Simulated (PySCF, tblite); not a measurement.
Isomers of C6H9N3. All values are computed: GFN2-xTB (tblite) harmonic vibrations without scaling, gas phase. Errors from tens to a few hundred cm⁻¹ against measured bands are possible. One conformer each.

Electronic energies: PBE0/pcSseg-1 single points on the GFN2-xTB geometries (PySCF, gas phase).

```
          SMILES  electronic energy, lowest = 0 (kJ/mol)
Cc1n[nH]nc1C1CC1                                    29.9
     CCc1cnnnc1C                                    78.9
   CC(C)c1cnncn1                                    19.5
   CCc1cc(C)nnn1                                    70.5
     CCc1ncnnc1C                                     0.0
```

**Question.** How do GFN2-xTB zero-point energies change the relative energies?

**Answer.** 
```json
{"SMILES": "CCc1ncnnc1C", "ZPE (kJ/mol)": "379.3", "of it from modes above 1550 cm⁻¹": "162.7", "electronic (kJ/mol)": "0.0", "with ZPE, lowest = 0 (kJ/mol)": "0.0", "lowest mode (cm⁻¹)": "53", "rings": "1"}
{"SMILES": "CC(C)c1cnncn1", "ZPE (kJ/mol)": "380.5", "of it from modes above 1550 cm⁻¹": "163.4", "electronic (kJ/mol)": "19.5", "with ZPE, lowest = 0 (kJ/mol)": "20.7", "lowest mode (cm⁻¹)": "11", "rings": "1"}
{"SMILES": "Cc1n[nH]nc1C1CC1", "ZPE (kJ/mol)": "384.7", "of it from modes above 1550 cm⁻¹": "167.4", "electronic (kJ/mol)": "29.9", "with ZPE, lowest = 0 (kJ/mol)": "35.3", "lowest mode (cm⁻¹)": "39", "rings": "2"}
{"SMILES": "CCc1cc(C)nnn1", "ZPE (kJ/mol)": "377.7", "of it from modes above 1550 cm⁻¹": "163.2", "electronic (kJ/mol)": "70.5", "with ZPE, lowest = 0 (kJ/mol)": "69.0", "lowest mode (cm⁻¹)": "8", "rings": "1"}
{"SMILES": "CCc1cnnnc1C", "ZPE (kJ/mol)": "379.3", "of it from modes above 1550 cm⁻¹": "163.0", "electronic (kJ/mol)": "78.9", "with ZPE, lowest = 0 (kJ/mol)": "78.9", "lowest mode (cm⁻¹)": "66", "rings": "1"}
```

The zero-point energies span 7.0 kJ/mol, from `CCc1cc(C)nnn1` to `Cc1n[nH]nc1C1CC1`. The order is unchanged.

**Question.** And how do the electronic energies of GFN2-xTB itself compare?

**Answer.** `CCc1ncnnc1C` 0.0; `CC(C)c1cnncn1` 21.7; `Cc1n[nH]nc1C1CC1` 20.9; `CCc1cc(C)nnn1` 55.5; `CCc1cnnnc1C` 59.7 kJ/mol, lowest = 0. Against the energies above, taken from the same isomer `CCc1ncnnc1C`, the largest difference is 19.2 kJ/mol.

Wall times with 18 atoms in the input, where recorded: PBE0/pcSseg-1 NMR shielding in PySCF (5 runs), 37 to 87 s each. They ran on one thread of Arm Neoverse V1 or Arm Neoverse V2 (where recorded). The times give a sense of scale. Some hosts were shared with other jobs, which can slow a run.
